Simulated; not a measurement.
`C=CCN[SiH3]` and `C=CCN([SiH3])C(C)C` differ in one atom or group.

PBE0-D4/def2-TZVP geometries, multiplicity 1. Each molecule was computed in one conformer, which needn't be the lowest.

```tsv
property	`C=CCN[SiH3]`
HOMO–LUMO gap (ωB97M-V/def2-TZVPP) / eV	11.04
HOMO energy (PBE0/def2-TZVPP) / eV	-6.84
LUMO energy (ωB97M-V/def2-TZVPP) / eV	1.91
size of the dipole moment (PBE/def2-TZVPP) / D	0.95
HOMO energy (PBE/def2-TZVPP) / eV	-5.53
size of the dipole moment (B3LYP/def2-TZVPP) / D	0.97
```

Task: What does the change do to each property? (Estimate.)

Result: The calculation gave: 
```
                                        property  `C=CCN([SiH3])C(C)C`  shift
         HOMO–LUMO gap (ωB97M-V/def2-TZVPP) / eV                 10.79  -0.25
              HOMO energy (PBE0/def2-TZVPP) / eV                 -6.34   0.50
           LUMO energy (ωB97M-V/def2-TZVPP) / eV                  2.16   0.25
  size of the dipole moment (PBE/def2-TZVPP) / D                  1.25   0.30
               HOMO energy (PBE/def2-TZVPP) / eV                 -5.07   0.46
size of the dipole moment (B3LYP/def2-TZVPP) / D                  1.21   0.24
```

With PBE0 the HOMO rises by 0.50 eV and the LUMO rises by 0.20 eV, so the gap narrows by about 0.30 eV. PBE moves the HOMO by 0.46 eV and ωB97M-V by 0.50 eV. Dipoles are sizes alone; their direction can turn.

B3LYP here is the variant with VWN-RPA as its local correlation; programs differ in this.

Positive LUMOs are unbound, so they and the gaps depend on the basis.

Wall-clock times of runs on species here (14 to 23 atoms): PBE0-D4/def2-TZVPP single point (2 runs), 4.2 to 6.5 s each on 4 threads, plus one NVIDIA H100 GPU for one of the runs; PBE0-D4/def2-TZVP vibrational analysis, 4.2 min on 4 threads. The processor was AMD EPYC 7R13 (where recorded). Some hosts and some GPUs were shared, so the times are rough. The program was a development build.
